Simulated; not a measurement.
Stepwise reaction of `C[Si]([SiH3])(Cl)Cl` with water, as a gas-phase model of exchange steps in deposition or etching. ΔE in kJ/mol.

Isolated molecules relaxed with PBE0-D4/def2-TZVP; ΔE leaves out vibrations. CCSD(T)/CBS is the MP2 limit (def2-TZVPP, def2-QZVPP) plus CCSD(T) − MP2 in def2-TZVPP, frozen cores. This one scheme is used for every species. DFT in def2-TZVPP. B3LYP here is the variant with VWN-RPA as its local correlation; programs differ in this. Each species was taken in one conformer, which may not be the lowest.

```json
{"step": "1", "reaction": "`C[Si]([SiH3])(Cl)Cl` + H₂O → `C[Si](O)([SiH3])Cl` + HCl", "PBE-D4": "9.0", "B3LYP-D4": "1.6", "ωB97M-V": "2.6", "CCSD(T)/CBS": "5.2"}
```

(1) Give the row of step 2, `C[Si](O)([SiH3])Cl` + H₂O → `C[Si](O)(O)[SiH3]` + HCl. (An estimate is asked.)

(2) By hand: ΔE of the 2 steps together at CCSD(T)/CBS.

## Answers

(1) The program gave:
| step | reaction | PBE-D4 | B3LYP-D4 | ωB97M-V | CCSD(T)/CBS |
| --- | --- | --- | --- | --- | --- |
| 2 | `C[Si](O)([SiH3])Cl` + H₂O → `C[Si](O)(O)[SiH3]` + HCl | 16.1 | 9.7 | 10.7 | 12.3 |

(2) (5.2) + (12.3) = 17.5 kJ/mol, or 8.8 kJ/mol a step.

In ΔE each step is higher than the one before. All are uphill at CCSD(T)/CBS. PBE-D4 differs from CCSD(T)/CBS by 3.8 to 3.8 kJ/mol a step. Isolated molecules leave out the surface, adducts and barriers. Largest T1 diagnostic: 0.012.

Wall-clock times of runs on species here (2 to 12 atoms): CCSD(T)/def2-QZVPP single point (2 runs), 0.95 to 1.4 s each on 2 threads; PBE0-D4/def2-TZVP vibrational analysis (4 runs), 0.8 s to 3.6 min each on 2 to 4 threads. The processor was Arm Neoverse V1 (where recorded). Some hosts were shared, and the program was a development build.
